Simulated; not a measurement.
Reaction (substitution at a C–B bond): `CB(C)C=S` + `OC=S` → `S=COC=S` + `CBC`

Isolated molecules relaxed with PBE0-D4/def2-TZVP; ΔE leaves out vibrations. CCSD(T)/CBS is the MP2 limit (def2-TZVPP, def2-QZVPP) plus CCSD(T) − MP2 in def2-TZVPP, frozen cores. This one scheme is used for every species. DFT in def2-TZVPP. B3LYP here is the variant with VWN-RPA as its local correlation; programs differ in this. Each species was taken in one conformer, which may not be the lowest.

```tsv
level	ΔE (kcal/mol)	difference from CCSD(T)/CBS
PBE-D4	13.1	-2.0
r2SCAN-D4	13.2	-1.9
PBE0-D4	13.9	-1.2
B3LYP-D4	13.1	-2.0
B2PLYP	12.5	-2.6
HF/def2-TZVPP	13.5	-1.6
MP2/def2-TZVPP	13.6	-1.5
CCSD/def2-TZVPP	14.4	-0.7
SCS-MP2/def2-QZVPP	13.7	-1.4
CCSD/CBS(def2)	15.5	0.4
CCSD(T)/CBS	15.1	0
```

Largest T1 diagnostic among the species: 0.018.

The D4 term adds +1.2 kcal/mol with B3LYP and +0.6 kcal/mol with PBE0; it sums over pairs of atoms, weighted by their polarisabilities, and B3LYP, whose exchange is more repulsive, gets the larger term. From PBE to PBE0 (25 % exact exchange), in def2-TZVPP and without D4, ΔE moves by +0.9 kcal/mol.

CCSD(T)/CBS has its own doubt, a few kJ/mol and more with outer-core shells, so smaller differences from it don't rank the levels.

Wall-clock times of runs on species here (5 to 12 atoms): PBE-D4/def2-TZVPP single point (4 runs), 1.3 to 3 s each on 2 to 4 threads; PBE0-D4/def2-TZVP vibrational analysis (3 runs), 22 s to 2.4 min each on 2 threads. They ran on various AMD EPYC, Arm Neoverse and Intel Xeon processors (where recorded). Some hosts were shared, so the times are rough. The program was a development build.
